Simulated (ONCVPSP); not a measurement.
# Rb: what ONCVPSP 4.0.1 does with a changed input

Command:

```bash
oncvpsp.x < Rb.dat > Rb.out
```

Input:

```
# ATOM AND REFERENCE CONFIGURATION
# atsym  z   nc   nv     iexc    psfile
  Rb 37.00    8    1        4      upf
#
#   n    l    f
    1    0    2.00
    2    0    2.00
    2    1    6.00
    3    0    2.00
    3    1    6.00
    3    2   10.00
    4    0    2.00
    4    1    6.00
    5    0    1.00
#
# PSEUDOPOTENTIAL AND OPTIMIZATION
# lmax
    1
#
#   l,   rc,      ep,       ncon, nbas, qcut
    0    4.00    0.00    3    6    1.70
    1    4.10    0.13    4    7    2.20
    2    4.30    0.03    4    8    1.90
#
# LOCAL POTENTIAL
# lloc, lpopt,  rc(5),   dvloc0
    4    5    2.75    2.00
#
# VANDERBILT-KLEINMAN-BYLANDER PROJECTORs
# l, nproj, debl
    0    3    2.40
    1    2    1.00
    2    2    3.40
#
# MODEL CORE CHARGE
# icmod, fcfact, rcfact
    1    0.40    0.00
#
# LOG DERIVATIVE ANALYSIS
# epsh1, epsh2, depsh
   -2.00    5.00    0.02
#
# OUTPUT GRID
# rlmax, drl
    6.00    0.01
#
# TEST CONFIGURATIONS
# ncnf
    2
# nvcnf
#   n    l    f
    1
    5    0    0.50
#
    2
    5    0    0.00
    5    1    1.00
#
```

This is an input that runs to its end, with one change: lmax lowered by one with the lists unchanged. The unchanged file is no sound one. Note: no bound ghost flagged; GHOST(+) flagged for d at 123.5 eV, s at 128.4 eV, d at 206.0 eV, d at 308.0 eV.

Q: How does the run end?

A: The program refuses the input: "Read ERROR, input data file line 23".

```
ONCVPSP  (Optimized Norm-Conservinng Vanderbilt PSeudopotential)
scalar-relativistic version 4.0.1

Read ERROR, input data file line  23
Program will stop
```
